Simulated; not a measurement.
The same path of CH6BFSSi (11 atoms, charge 0, multiplicity 1) was run twice with different band settings. Lost on the way: Si4–H10. Made: S3–H10.

Method: RKS r2SCANh-D4/def2-SVP.

Relaxed end points:

```xyz
11
Properties=species:S:1:pos:R:3
B -0.686 1.728 1.420
C -0.452 0.626 0.345
S 1.045 -0.404 0.613
Si 0.901 -1.669 -1.076
F 1.066 -0.824 -2.454
H 0.056 1.897 2.352
H -1.659 2.432 1.292
H -0.406 1.122 -0.642
H -1.361 -0.004 0.304
H -0.440 -2.304 -1.156
H 2.002 -2.658 -0.976
```

```xyz
11
Properties=species:S:1:pos:R:3
B -0.824 1.471 1.396
C -0.405 0.668 0.128
S 0.931 -0.568 0.296
Si 0.458 -1.915 -1.745
F 1.200 -0.756 -2.671
H -0.315 1.295 2.473
H -1.700 2.289 1.270
H -0.031 1.376 -0.633
H -1.275 0.191 -0.363
H 0.327 -1.379 1.193
H 1.699 -2.729 -1.323
```

Common settings: movable images 5; climbing image yes; spring 5.0 eV/Å²; start path through a guess of the saddle point; force threshold 0.05 eV/Å; iteration limit 60; end points relaxed.

| run | optimiser |
| --- | --- |
| 1 | quadratic models (default) |
| 2 | lbfgs |

Problem. What does each run give, and how far can it be trusted?

Solution. Run 1: converged after 19 iterations, highest image 2.718 eV above the first end. Neighbouring images differ by up to 1.9 eV, so the band resolves the path poorly. A vibrational analysis at the climbing image gives one clearly imaginary mode, 732i cm⁻¹, and a faint second one (25i cm⁻¹) that may be numerical noise or a soft torsion: probably a first-order saddle point.
Run 2: converged after 54 iterations, highest image 2.734 eV above the first end. Neighbouring images differ by up to 1.7 eV, so the band resolves the path poorly. The order of the stationary point at the top wasn't checked.
The orbitals stay closed-shell, which can raise the energy where a bond breaks towards radicals; this wasn't checked here.

Wall-clock times: r2SCANh-D4/def2-SVP relaxation (2 runs, 11 atoms), 28 to 41 s each; r2SCANh-D4/def2-SVP vibrational analysis, 2 min; r2SCANh-D4/def2-SVP path search (2 runs, 11 atoms), 3.6 to 11 min each. They ran on 2 threads of Intel Xeon Platinum 8488C (Sapphire Rapids). Launch command: `dft run input.yaml --threads 2 --pin off --max-ram 3072MiB --backend cpu --events-out ev --progress --plain --runs-dir out`. Each time covers all that its run computed. The hosts were shared, so the times are rough. The program was a development build.
